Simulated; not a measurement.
Trial structure: [B4]+, start arrangement: linear chain.

```xyz
4

B      0.0000     0.0000    -2.6255
B      0.0000     0.0000    -0.8752
B      0.0000     0.0000     0.8752
B      0.0000     0.0000     2.6255
```
Charge +1, spin multiplicity 2.

Q: Where does a relaxation with CAM-B3LYP/def2-TZVP, unrestricted as run take it?

A: After 5 energy evaluations the energy has fallen by 27.1 kcal/mol and the network of the start is kept, and the end is a linear chain B–B–B–B. The end point (C∞v, only close to D∞h: the two outer bonds differ slightly): minimum.

Final geometry:
Bonds (Å): B1–B2 1.568, B2–B3 1.533, B3–B4 1.587; angles (°): B1–B2–B3 180.0, B2–B3–B4 180.0.

Another start of this set ends 41.8 kcal/mol lower at this level (planar, 4 bonds (4 B with 2 neighbours); D4h). This linear structure has bending modes that are not degenerate, as happens for one component of a Π or Δ state; one real determinant describes such a state only in part. <S²> is 2.41 against 0.75 for a pure state, so the energy is that of a mixture of spin states. The multiplicity was held at 2; other spin states were not compared, and one may lie lower. Bonds are judged by distance (1.2 times the sum of covalent radii, 1.32 for bridging hydrogen, 1.5 where pieces are held stiffly; atoms across a flat four-ring of two O, N, S or halogen bridges, and doubly bridged s-block atoms, are not joined).
